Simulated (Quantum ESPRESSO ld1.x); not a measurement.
Input (ld1.x (Quantum ESPRESSO 7.5)):

```
 &input
    zed=85.0,
    iswitch=1,
    rel=2,
    dft='PBE',
    config='[Hg] 6p5',
    rel_dist='energy',
    verbosity='high',
    lsmall=.true.,
    prefix='ld1',
    max_out_wfc=37,
    file_charge='ld1.rho',
 /
```

Command: `OMP_NUM_THREADS=1 ld1.x < ld1.in > ld1.out`

It prints (banner and zero overlaps left out):

```
     Program LD1 v.7.5 starts

     --------------------------- All-electron run ----------------------------

     dirac relativistic calculation

     atomic number is 85.00
     dft =PBE   lsd =0 sic =0 latt =0  beta=0.20 tr2=1.0E-14
     Exchange-correlation= PBE
                           (   1   4   3   4   0   0   0)
     mesh =2131 r(mesh) =  99.22091 a.u. xmin = -8.00 dx = 0.00800
     1 Ry =  13.60569312 eV, c = 137.03599908

     n l j   nl                  e(Ry)          e(Ha)          e(eV)
     Spin orbit split results
     1 0 0.5 1S 1( 2.00)   -7038.080658138   -3519.040329069 -95757.9656095
     2 0 0.5 2S 1( 2.00)   -1274.641886922    -637.320943461 -17342.3863552
     2 1 0.5 2P 1( 2.00)   -1225.512866289    -612.756433145 -16673.9519770
     2 1 1.5 2P 1( 4.00)   -1034.360119647    -517.180059824 -14073.1863666
     3 0 0.5 3S 1( 2.00)    -310.914573518    -155.457286759  -4230.2082747
     3 1 0.5 3P 1( 2.00)    -288.723205136    -144.361602568  -3928.2793266
     3 1 1.5 3P 1( 4.00)    -245.629509554    -122.814754777  -3341.9597289
     4 0 0.5 4S 1( 2.00)     -73.196257288     -36.598128644   -995.8858144
     4 1 0.5 4P 1( 2.00)     -63.468921509     -31.734460754   -863.5386689
     4 1 1.5 4P 1( 4.00)     -52.707579473     -26.353789737   -717.1231516
     3 2 1.5 3D 1( 4.00)    -209.623699042    -104.811849521  -2852.0757205
     3 2 2.5 3D 1( 6.00)    -200.565716155    -100.282858078  -2728.8355850
     5 0 0.5 5S 1( 2.00)     -13.629735514      -6.814867757   -185.4419987
     5 1 0.5 5P 1( 2.00)     -10.159133628      -5.079566814   -138.2220545
     5 1 1.5 5P 1( 4.00)      -7.968446072      -3.984223036   -108.4162319
     4 2 1.5 4D 1( 4.00)     -36.977122821     -18.488561410   -503.0993857
     4 2 2.5 4D 1( 6.00)     -34.971240269     -17.485620135   -475.8079632
     6 0 0.5 6S 1( 2.00)      -1.400680992      -0.700340496    -19.0572357
     5 2 1.5 5D 1( 4.00)      -3.045598055      -1.522799027    -41.4374725
     5 2 2.5 5D 1( 6.00)      -2.758283019      -1.379141509    -37.5283523
     4 3 2.5 4F 1( 6.00)     -14.475149004      -7.237574502   -196.9444353
     4 3 3.5 4F 1( 8.00)     -13.997917029      -6.998958514   -190.4513635
     6 1 0.5 6P 1( 2.00)      -0.639970717      -0.319985358     -8.7072452
     6 1 1.5 6P 1( 3.00)      -0.424150919      -0.212075460     -5.7708672
     Averaged results
     1 0     1S 1( 2.00)   -7038.080658138   -3519.040329069 -95757.9656095
     2 0     2S 1( 2.00)   -1274.641886922    -637.320943461 -17342.3863552
     2 1     2P 1( 6.00)   -1098.077701861    -549.038850931 -14940.1082367
     3 0     3S 1( 2.00)    -310.914573518    -155.457286759  -4230.2082747
     3 1     3P 1( 6.00)    -259.994074748    -129.997037374  -3537.3995948
     4 0     4S 1( 2.00)     -73.196257288     -36.598128644   -995.8858144
     4 1     4P 1( 6.00)     -56.294693485     -28.147346742   -765.9283240
     3 2     3D 1(10.00)    -204.188909310    -102.094454655  -2778.1316392
     5 0     5S 1( 2.00)     -13.629735514      -6.814867757   -185.4419987
     5 1     5P 1( 6.00)      -8.698675257      -4.349337629   -118.3515061
     4 2     4D 1(10.00)     -35.773593290     -17.886796645   -486.7245322
     6 0     6S 1( 2.00)      -1.400680992      -0.700340496    -19.0572357
     5 2     5D 1(10.00)      -2.873209033      -1.436604517    -39.0920004
     4 3     4F 1(14.00)     -14.202445018      -7.101222509   -193.2341085
     6 1     6P 1( 5.00)      -0.496090852      -0.248045426     -6.7496599

     final scf error:  8.8E-15 reached in  29 iterations

     Etot =  -45855.355000 Ry,  -22927.677500 Ha, -623893.888179 eV

     Ekin =   54164.029454 Ry,   27082.014727 Ha,  736939.163053 eV
     Encl = -116708.295120 Ry,  -58354.147560 Ha,-1587897.248314 eV
     Eh   =   17520.356762 Ry,    8760.178381 Ha,  238376.597503 eV
     Exc  =    -831.446095 Ry,    -415.723048 Ha,  -11312.400421 eV

     normalization and overlap integrals

     s(1S/1S) =  1.000000  <r> =   0.0153  <r2> =    0.0003  r(max) =   0.0093
     LC norm =  0.89371765 + SC norm =  0.10628235 =  1.00000000
     s(2S/2S) =  1.000000  <r> =   0.0636  <r2> =    0.0049  r(max) =   0.0542
     LC norm =  0.97533569 + SC norm =  0.02466431 =  1.00000000
     s(2P/2P) =  1.000000  <r> =   0.0520  <r2> =    0.0034  r(max) =   0.0400
     LC norm =  0.97524401 + SC norm =  0.02475599 =  1.00000000
     s(2P/2P) =  1.000000  <r> =   0.0613  <r2> =    0.0046  r(max) =   0.0477
     LC norm =  0.97846691 + SC norm =  0.02153309 =  1.00000000
     s(3S/3S) =  1.000000  <r> =   0.1652  <r2> =    0.0314  r(max) =   0.1534
     LC norm =  0.99164793 + SC norm =  0.00835207 =  1.00000000
     s(3P/3P) =  1.000000  <r> =   0.1559  <r2> =    0.0284  r(max) =   0.1428
     LC norm =  0.99170314 + SC norm =  0.00829686 =  1.00000000
     s(3P/3P) =  1.000000  <r> =   0.1728  <r2> =    0.0347  r(max) =   0.1584
     LC norm =  0.99264354 + SC norm =  0.00735646 =  1.00000000
     s(4S/4S) =  1.000000  <r> =   0.3630  <r2> =    0.1489  r(max) =   0.3442
     LC norm =  0.99707619 + SC norm =  0.00292381 =  1.00000000
     s(4P/4P) =  1.000000  <r> =   0.3632  <r2> =    0.1503  r(max) =   0.3414
     LC norm =  0.99717558 + SC norm =  0.00282442 =  1.00000000
     s(4P/4P) =  1.000000  <r> =   0.3983  <r2> =    0.1803  r(max) =   0.3728
     LC norm =  0.99753784 + SC norm =  0.00246216 =  1.00000000
     s(3D/3D) =  1.000000  <r> =   0.1498  <r2> =    0.0263  r(max) =   0.1236
     LC norm =  0.99275429 + SC norm =  0.00724571 =  1.00000000
     s(3D/3D) =  1.000000  <r> =   0.1549  <r2> =    0.0280  r(max) =   0.1276
     LC norm =  0.99300064 + SC norm =  0.00699936 =  1.00000000
     s(5S/5S) =  1.000000  <r> =   0.7893  <r2> =    0.6975  r(max) =   0.7359
     LC norm =  0.99916458 + SC norm =  0.00083542 =  1.00000000
     s(5P/5P) =  1.000000  <r> =   0.8349  <r2> =    0.7845  r(max) =   0.7659
     LC norm =  0.99925405 + SC norm =  0.00074595 =  1.00000000
     s(5P/5P) =  1.000000  <r> =   0.9207  <r2> =    0.9540  r(max) =   0.8431
     LC norm =  0.99937094 + SC norm =  0.00062906 =  1.00000000
     s(4D/4D) =  1.000000  <r> =   0.4000  <r2> =    0.1847  r(max) =   0.3640
     LC norm =  0.99774230 + SC norm =  0.00225770 =  1.00000000
     s(4D/4D) =  1.000000  <r> =   0.4110  <r2> =    0.1948  r(max) =   0.3728
     LC norm =  0.99783389 + SC norm =  0.00216611 =  1.00000000
     s(6S/6S) =  1.000000  <r> =   1.9607  <r2> =    4.3370  r(max) =   1.7183
     LC norm =  0.99985081 + SC norm =  0.00014919 =  1.00000000
     s(5D/5D) =  1.000000  <r> =   1.1031  <r2> =    1.3975  r(max) =   0.9506
     LC norm =  0.99955926 + SC norm =  0.00044074 =  1.00000000
     s(5D/5D) =  1.000000  <r> =   1.1405  <r2> =    1.4954  r(max) =   0.9815
     LC norm =  0.99958526 + SC norm =  0.00041474 =  1.00000000
     s(4F/4F) =  1.000000  <r> =   0.4149  <r2> =    0.2045  r(max) =   0.3254
     LC norm =  0.99818684 + SC norm =  0.00181316 =  1.00000000
     s(4F/4F) =  1.000000  <r> =   0.4208  <r2> =    0.2102  r(max) =   0.3307
     LC norm =  0.99822419 + SC norm =  0.00177581 =  1.00000000
     s(6P/6P) =  1.000000  <r> =   2.3823  <r2> =    6.5106  r(max) =   1.9845
     LC norm =  0.99990143 + SC norm =  0.00009857 =  1.00000000
     s(6P/6P) =  1.000000  <r> =   2.7696  <r2> =    8.8559  r(max) =   2.2736
     LC norm =  0.99992837 + SC norm =  0.00007163 =  1.00000000

     LC charge = 84.38966081 + SC charge =  0.61033919 = 85.00000000

     ------------------------ End of All-electron run ------------------------
```

Run on one thread of a shared host, so times are rough (Intel(R) Xeon(R) Processor @ 2.60GHz): 0.58 s of CPU time, 2.1 s wall, 29 iterations on 2131 mesh points.
